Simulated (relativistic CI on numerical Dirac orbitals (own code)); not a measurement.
Level scheme of Mc79+

Calculated at this level of theory: Dirac-Coulomb-Breit CI, orbitals from a KLI potential per configuration, model QED (radiative potential, 1s self-energy scaled to tabulated hydrogen-like ionisation energies up to Z = 110 and extrapolated), unscaled Slater integrals (own radial code, finite nucleus).

CI space (outside the closed core [Ar] 3d10): 4s2.4p6, 4s2.4p5.4d, 4s2.4p5.4f, 4s.4p6.4d, 4s.4p6.4f, 4s2.4p5.5s, 4p6.4d2, 4p5.4d3, 4p5.4d2.4f, 4p5.4d2.5s, 4p6.4f2, 4p5.4d.4f2, 4p5.4f3, 4p5.4f2.5s. Double excitations out of closed p, d and f shells are left out; levels of such configurations are missing from the list, as are those of other unlisted configurations, and high levels can miss mixing partners.

| No. | Configuration | Term | J | E (Ry) | % | Next component (%) | jj configuration (%) |
| --- | --- | --- | --- | --- | --- | --- | --- |
| 1 | 4s2.4p6 | 1S | 0 | 0.000 | 100 |  | closed (100) |
| 2 | 4s2.4p5.4d | 3P° | 0 | 22.329 | 100 |  | 4p3/2^3 4d3/2 (100) |
| 3 | 4s2.4p5.4d | 3P° | 1 | 23.209 | 60 | 36 3D° | 4p3/2^3 4d3/2 (99) |
| 4 | 4s2.4p5.4d | 3F° | 3 | 23.345 | 54 | 39 1F° | 4p3/2^3 4d3/2 (100) |
| 5 | 4s2.4p5.4d | 3D° | 2 | 23.565 | 53 | 19 1D° | 4p3/2^3 4d3/2 (100) |
| 6 | 4s2.4p5.4d | 3F° | 4 | 36.679 | 100 |  | 4p3/2^3 4d5/2 (100) |
| 7 | 4s2.4p5.4d | 1D° | 2 | 37.033 | 47 | 42 3P° | 4p3/2^3 4d5/2 (100) |
| 8 | 4s2.4p5.4d | 3D° | 3 | 37.745 | 71 | 27 1F° | 4p3/2^3 4d5/2 (100) |
| 9 | 4s2.4p5.4d | 1P° | 1 | 40.178 | 59 | 24 3P° | 4p3/2^3 4d5/2 (99) |
| 10 | 4s2.4p5.4f | 3D | 1 | 63.241 | 100 |  | 4p3/2^3 4f5/2 (100) |
| 11 | 4s2.4p5.4f | 3G | 4 | 63.926 | 54 | 42 1G | 4p3/2^3 4f5/2 (100) |
| 12 | 4s2.4p5.4f | 3D | 2 | 64.071 | 51 | 45 3F | 4p3/2^3 4f5/2 (98) |
| 13 | 4s2.4p5.4f | 3F | 3 | 64.409 | 51 | 23 3G | 4p3/2^3 4f5/2 (100) |
| 14 | 4s2.4p5.4f | 3G | 5 | 68.087 | 100 |  | 4p3/2^3 4f7/2 (100) |
| 15 | 4s2.4p5.4f | 1F | 3 | 68.554 | 44 | 41 3D | 4p3/2^3 4f7/2 (100) |
| 16 | 4s2.4p5.4f | 3F | 4 | 69.026 | 71 | 24 1G | 4p3/2^3 4f7/2 (100) |
| 17 | 4s2.4p5.4f | 1D | 2 | 69.048 | 62 | 27 3D | 4p3/2^3 4f7/2 (98) |
| 18 | 4s2.4p5.4d | 3F° | 2 | 103.427 | 74 | 20 1D° | 4p1/2 4p3/2^4 4d3/2 (100) |
| 19 | 4s2.4p5.4d | 3D° | 1 | 105.960 | 48 | 37 1P° | 4p1/2 4p3/2^4 4d3/2 (100) |
| 20 | 4s2.4p5.4d | 3P° | 2 | 117.401 | 47 | 36 3D° | 4p1/2 4p3/2^4 4d5/2 (100) |
| 21 | 4s2.4p5.4d | 3F° | 3 | 117.735 | 44 | 34 1F° | 4p1/2 4p3/2^4 4d5/2 (100) |
| 22 | 4s.4p6.4d | 3D | 1 | 121.936 | 100 |  | 4s 4d3/2 (100) |
| 23 | 4s.4p6.4d | 3D | 2 | 122.467 | 65 | 35 1D | 4s 4d3/2 (100) |
| 24 | 4s.4p6.4d | 3D | 3 | 135.612 | 99 |  | 4s 4d5/2 (99) |
| 25 | 4s.4p6.4d | 1D | 2 | 136.730 | 65 | 34 3D | 4s 4d5/2 (99) |
| 26 | 4s2.4p5.4f | 3G | 3 | 144.172 | 73 | 19 1F | 4p1/2 4p3/2^4 4f5/2 (100) |
| 27 | 4s2.4p5.4f | 3F | 2 | 145.185 | 44 | 34 1D | 4p1/2 4p3/2^4 4f5/2 (99) |
| 28 | 4s2.4p5.4f | 3D | 3 | 148.850 | 53 | 30 3F | 4p1/2 4p3/2^4 4f7/2 (99) |
| 29 | 4s2.4p5.4f | 3G | 4 | 148.932 | 41 | 33 1G | 4p1/2 4p3/2^4 4f7/2 (100) |
| 30 | 4s2.4p5.5s | 3P° | 2 | 149.501 | 100 |  | 4p3/2^3 5s (100) |

Energies count from the lowest computed level; ° marks odd parity. Filled j subshells are mostly left out of the jj labels.

The mean weight of the leading LS term, summed over parents, in these 30 levels is 68 %, and that of the leading jj configuration (from the same eigenvectors) 100 %, so jj coupling describes them better and the LS labels are nominal.

At this charge energies of transitions that change n are usually good to better than 1 %, and those within a shell (Δn = 0) to a few per cent.

LS names give the leading component of a level, which can be under half, so a name can repeat, a term be missing and a line seem to break the LS rules.

The calculation behind this took 0.93 s (wall time) on one thread of Intel Xeon 6975P-C (Granite Rapids). The host was shared with other jobs, which can slow a run.
